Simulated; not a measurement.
## Molecular dynamics of C$_{2}$H$_{6}$STe

Input:

```yaml
crystal:
  periodic: [false, false, false]
  atoms:
    - { symbol: C, position_ang: [-0.463796, 1.153632, 0.021412] }
    - { symbol: C, position_ang: [-0.048601, -0.310987, -0.040015] }
    - { symbol: S, position_ang: [1.555706, -0.569781, -0.865471] }
    - { symbol: Te, position_ang: [0.053608, -1.13048, 1.981547] }
    - { symbol: H, position_ang: [0.268084, 1.752191, 0.564794] }
    - { symbol: H, position_ang: [-0.541226, 1.56342, -0.987695] }
    - { symbol: H, position_ang: [-1.43704, 1.265607, 0.502904] }
    - { symbol: H, position_ang: [-0.804157, -0.900107, -0.551325] }
    - { symbol: H, position_ang: [1.170589, -0.203223, -2.093315] }
    - { symbol: H, position_ang: [0.330032, -2.671572, 1.470064] }
basis:
  gaussian: { orbitals: def2-SVP }
hamiltonian:
  xc: hf
md:
  timestep: 0.25
  n_steps: 266
  ensemble: nve
  temperature: 500.0
  initial_velocities: maxwell_boltzmann
  seed: 816671
```

Launched with:

```bash
$ dft run input.yaml --threads 2 --pin off --max-ram 3072MiB --backend cpu --events-out ev --progress --plain --runs-dir out
```

It starts from a relaxed structure.

Output, in part (one step line in 5, the closing report, with atoms numbered from 0):

```
md step     0: t =     0.00 fs  T =   500.0 K  F+E_penalty+E_count = -20232.90871956 eV  E_kin = 0.517040 eV  conserved = -20232.39167956 eV  (38 SCF iters)
md step     5: t =     1.25 fs  T =   411.9 K  F+E_penalty+E_count = -20232.81715305 eV  E_kin = 0.425919 eV  conserved = -20232.39123369 eV  (27 SCF iters)
md step    10: t =     2.50 fs  T =   291.6 K  F+E_penalty+E_count = -20232.69229677 eV  E_kin = 0.301564 eV  conserved = -20232.39073267 eV  (28 SCF iters)
md step    15: t =     3.75 fs  T =   297.2 K  F+E_penalty+E_count = -20232.69839403 eV  E_kin = 0.307290 eV  conserved = -20232.39110384 eV  (28 SCF iters)
md step    20: t =     5.00 fs  T =   320.4 K  F+E_penalty+E_count = -20232.72279294 eV  E_kin = 0.331347 eV  conserved = -20232.39144548 eV  (28 SCF iters)
md step    25: t =     6.25 fs  T =   243.2 K  F+E_penalty+E_count = -20232.64267018 eV  E_kin = 0.251450 eV  conserved = -20232.39122038 eV  (39 SCF iters)
md step    30: t =     7.50 fs  T =   143.7 K  F+E_penalty+E_count = -20232.53938489 eV  E_kin = 0.148642 eV  conserved = -20232.39074271 eV  (28 SCF iters)
md step    35: t =     8.75 fs  T =   171.1 K  F+E_penalty+E_count = -20232.56790575 eV  E_kin = 0.176944 eV  conserved = -20232.39096142 eV  (28 SCF iters)
md step    40: t =    10.00 fs  T =   255.8 K  F+E_penalty+E_count = -20232.65599052 eV  E_kin = 0.264512 eV  conserved = -20232.39147888 eV  (28 SCF iters)
md step    45: t =    11.25 fs  T =   238.7 K  F+E_penalty+E_count = -20232.63809021 eV  E_kin = 0.246868 eV  conserved = -20232.39122270 eV  (28 SCF iters)
md step    50: t =    12.50 fs  T =   200.7 K  F+E_penalty+E_count = -20232.59826153 eV  E_kin = 0.207504 eV  conserved = -20232.39075743 eV  (28 SCF iters)
md step    55: t =    13.75 fs  T =   279.6 K  F+E_penalty+E_count = -20232.68025987 eV  E_kin = 0.289116 eV  conserved = -20232.39114436 eV  (28 SCF iters)
md step    60: t =    15.00 fs  T =   361.4 K  F+E_penalty+E_count = -20232.76526073 eV  E_kin = 0.373757 eV  conserved = -20232.39150357 eV  (29 SCF iters)
md step    65: t =    16.25 fs  T =   320.9 K  F+E_penalty+E_count = -20232.72316444 eV  E_kin = 0.331879 eV  conserved = -20232.39128543 eV  (29 SCF iters)
md step    70: t =    17.50 fs  T =   231.3 K  F+E_penalty+E_count = -20232.63003420 eV  E_kin = 0.239217 eV  conserved = -20232.39081751 eV  (28 SCF iters)
md step    75: t =    18.75 fs  T =   242.4 K  F+E_penalty+E_count = -20232.64156831 eV  E_kin = 0.250615 eV  conserved = -20232.39095359 eV  (28 SCF iters)
md step    80: t =    20.00 fs  T =   306.9 K  F+E_penalty+E_count = -20232.70886731 eV  E_kin = 0.317350 eV  conserved = -20232.39151778 eV  (28 SCF iters)
md step    85: t =    21.25 fs  T =   252.0 K  F+E_penalty+E_count = -20232.65193541 eV  E_kin = 0.260589 eV  conserved = -20232.39134651 eV  (28 SCF iters)
md step    90: t =    22.50 fs  T =   136.7 K  F+E_penalty+E_count = -20232.53212318 eV  E_kin = 0.141391 eV  conserved = -20232.39073212 eV  (28 SCF iters)
md step    95: t =    23.75 fs  T =   147.3 K  F+E_penalty+E_count = -20232.54327472 eV  E_kin = 0.152297 eV  conserved = -20232.39097739 eV  (29 SCF iters)
md step   100: t =    25.00 fs  T =   217.1 K  F+E_penalty+E_count = -20232.61587819 eV  E_kin = 0.224485 eV  conserved = -20232.39139325 eV  (29 SCF iters)
md step   105: t =    26.25 fs  T =   204.7 K  F+E_penalty+E_count = -20232.60293334 eV  E_kin = 0.211669 eV  conserved = -20232.39126466 eV  (30 SCF iters)
md step   110: t =    27.50 fs  T =   149.5 K  F+E_penalty+E_count = -20232.54546722 eV  E_kin = 0.154621 eV  conserved = -20232.39084615 eV  (30 SCF iters)
md step   115: t =    28.75 fs  T =   188.6 K  F+E_penalty+E_count = -20232.58591891 eV  E_kin = 0.195030 eV  conserved = -20232.39088906 eV  (28 SCF iters)
md step   120: t =    30.00 fs  T =   300.9 K  F+E_penalty+E_count = -20232.70263836 eV  E_kin = 0.311147 eV  conserved = -20232.39149136 eV  (30 SCF iters)
md step   125: t =    31.25 fs  T =   299.1 K  F+E_penalty+E_count = -20232.70078494 eV  E_kin = 0.309291 eV  conserved = -20232.39149363 eV  (30 SCF iters)
md step   130: t =    32.50 fs  T =   191.8 K  F+E_penalty+E_count = -20232.58914651 eV  E_kin = 0.198351 eV  conserved = -20232.39079511 eV  (28 SCF iters)
md step   135: t =    33.75 fs  T =   190.7 K  F+E_penalty+E_count = -20232.58816479 eV  E_kin = 0.197250 eV  conserved = -20232.39091508 eV  (28 SCF iters)
md step   140: t =    35.00 fs  T =   266.6 K  F+E_penalty+E_count = -20232.66715290 eV  E_kin = 0.275705 eV  conserved = -20232.39144804 eV  (29 SCF iters)
md step   145: t =    36.25 fs  T =   244.1 K  F+E_penalty+E_count = -20232.64384371 eV  E_kin = 0.252465 eV  conserved = -20232.39137834 eV  (30 SCF iters)
md step   150: t =    37.50 fs  T =   137.5 K  F+E_penalty+E_count = -20232.53305742 eV  E_kin = 0.142141 eV  conserved = -20232.39091662 eV  (28 SCF iters)
md step   155: t =    38.75 fs  T =   101.4 K  F+E_penalty+E_count = -20232.49563280 eV  E_kin = 0.104862 eV  conserved = -20232.39077068 eV  (28 SCF iters)
md step   160: t =    40.00 fs  T =   179.3 K  F+E_penalty+E_count = -20232.57667570 eV  E_kin = 0.185401 eV  conserved = -20232.39127452 eV  (38 SCF iters)
md step   165: t =    41.25 fs  T =   214.7 K  F+E_penalty+E_count = -20232.61342255 eV  E_kin = 0.221973 eV  conserved = -20232.39144948 eV  (28 SCF iters)
md step   170: t =    42.50 fs  T =   162.1 K  F+E_penalty+E_count = -20232.55844681 eV  E_kin = 0.167585 eV  conserved = -20232.39086212 eV  (27 SCF iters)
md step   175: t =    43.75 fs  T =   196.4 K  F+E_penalty+E_count = -20232.59397767 eV  E_kin = 0.203083 eV  conserved = -20232.39089516 eV  (29 SCF iters)
md step   180: t =    45.00 fs  T =   312.0 K  F+E_penalty+E_count = -20232.71399160 eV  E_kin = 0.322589 eV  conserved = -20232.39140223 eV  (29 SCF iters)
md step   185: t =    46.25 fs  T =   345.7 K  F+E_penalty+E_count = -20232.74884074 eV  E_kin = 0.357477 eV  conserved = -20232.39136392 eV  (28 SCF iters)
md step   190: t =    47.50 fs  T =   297.0 K  F+E_penalty+E_count = -20232.69817190 eV  E_kin = 0.307161 eV  conserved = -20232.39101067 eV  (28 SCF iters)
md step   195: t =    48.75 fs  T =   286.1 K  F+E_penalty+E_count = -20232.68668480 eV  E_kin = 0.295815 eV  conserved = -20232.39086951 eV  (29 SCF iters)
md step   200: t =    50.00 fs  T =   354.3 K  F+E_penalty+E_count = -20232.75765828 eV  E_kin = 0.366354 eV  conserved = -20232.39130458 eV  (29 SCF iters)
md step   205: t =    51.25 fs  T =   362.6 K  F+E_penalty+E_count = -20232.76652040 eV  E_kin = 0.374938 eV  conserved = -20232.39158271 eV  (29 SCF iters)
md step   210: t =    52.50 fs  T =   237.0 K  F+E_penalty+E_count = -20232.63609443 eV  E_kin = 0.245095 eV  conserved = -20232.39099964 eV  (29 SCF iters)
md step   215: t =    53.75 fs  T =   160.6 K  F+E_penalty+E_count = -20232.55686908 eV  E_kin = 0.166095 eV  conserved = -20232.39077406 eV  (27 SCF iters)
md step   220: t =    55.00 fs  T =   204.9 K  F+E_penalty+E_count = -20232.60320397 eV  E_kin = 0.211906 eV  conserved = -20232.39129785 eV  (28 SCF iters)
md step   225: t =    56.25 fs  T =   212.2 K  F+E_penalty+E_count = -20232.61075359 eV  E_kin = 0.219426 eV  conserved = -20232.39132763 eV  (28 SCF iters)
md step   230: t =    57.50 fs  T =   156.9 K  F+E_penalty+E_count = -20232.55327270 eV  E_kin = 0.162290 eV  conserved = -20232.39098230 eV  (29 SCF iters)
md step   235: t =    58.75 fs  T =   153.2 K  F+E_penalty+E_count = -20232.54927057 eV  E_kin = 0.158451 eV  conserved = -20232.39081911 eV  (29 SCF iters)
md step   240: t =    60.00 fs  T =   251.8 K  F+E_penalty+E_count = -20232.65157288 eV  E_kin = 0.260382 eV  conserved = -20232.39119089 eV  (29 SCF iters)
md step   245: t =    61.25 fs  T =   329.6 K  F+E_penalty+E_count = -20232.73237383 eV  E_kin = 0.340827 eV  conserved = -20232.39154701 eV  (29 SCF iters)
md step   250: t =    62.50 fs  T =   284.5 K  F+E_penalty+E_count = -20232.68531462 eV  E_kin = 0.294225 eV  conserved = -20232.39108999 eV  (30 SCF iters)
md step   255: t =    63.75 fs  T =   262.9 K  F+E_penalty+E_count = -20232.66265303 eV  E_kin = 0.271881 eV  conserved = -20232.39077176 eV  (28 SCF iters)
md step   260: t =    65.00 fs  T =   355.6 K  F+E_penalty+E_count = -20232.75903941 eV  E_kin = 0.367680 eV  conserved = -20232.39135949 eV  (29 SCF iters)
md step   265: t =    66.25 fs  T =   386.5 K  F+E_penalty+E_count = -20232.79114941 eV  E_kin = 0.399653 eV  conserved = -20232.39149657 eV  (36 SCF iters)
md step   266: t =    66.50 fs  T =   375.3 K  F+E_penalty+E_count = -20232.77954678 eV  E_kin = 0.388106 eV  conserved = -20232.39144098 eV  (37 SCF iters)
Total energy: -20232.77954678 eV, -743.5409340737 hartree
Atom 0 at    -0.401631     1.129495     0.014962 Å, force    -0.671995     1.680143     1.048361 eV/Å
Atom 1 at    -0.076602    -0.320265    -0.044560 Å, force     1.251437    -0.416822     0.111219 eV/Å
Atom 2 at     1.538589    -0.554425    -0.861585 Å, force    -0.009177    -0.323162    -0.249668 eV/Å
Atom 3 at     0.050051    -1.131993     1.980678 Å, force    -0.041748    -0.185279     0.139265 eV/Å
Atom 4 at     0.352675     1.770469     0.538326 Å, force    -0.515776    -0.819572    -0.458547 eV/Å
Atom 5 at    -0.504809     1.507082    -1.000535 Å, force    -0.071742     0.166634    -0.083543 eV/Å
Atom 6 at    -1.371282     1.273914     0.533375 Å, force     0.377834     0.106211    -0.329066 eV/Å
Atom 7 at    -0.842474    -0.828964    -0.600297 Å, force    -0.243713    -0.503239    -0.052074 eV/Å
Atom 8 at     1.117027    -0.247653    -2.096632 Å, force     0.107055    -0.009569     0.038584 eV/Å
Atom 9 at     0.822774    -2.567206     1.648630 Å, force    -0.182175     0.304655    -0.164529 eV/Å
Dipole moment:    -0.280652     0.119691    -0.244324 e Å
```

The run went to its last step. The conserved energy stayed within 0.099 meV per atom of its start (net change 0.024 meV per atom), so the integration is sound. Over the second half the temperature averaged 0.49 of the 500 K drawn at the start: a run that starts near a minimum puts about half its kinetic energy into the potential. A run of 0.067 ps of so small a system gives no equilibrium averages.

The same pairs are bonded in the first frame and the last. Pairs count as bonded within 1.25 times the sum of covalent radii (0.12 Å more for H–H).

Last frame:

```xyz
10
Properties=species:S:1:pos:R:3
C -0.402 1.129 0.015
C -0.077 -0.320 -0.045
S 1.539 -0.554 -0.862
Te 0.050 -1.132 1.981
H 0.353 1.770 0.538
H -0.505 1.507 -1.000
H -1.371 1.274 0.533
H -0.843 -0.829 -0.600
H 1.117 -0.248 -2.097
H 0.823 -2.567 1.649
```

Run time: 12 min on 2 threads of Arm Neoverse N1, on a shared host, peak memory 0.23 GiB.
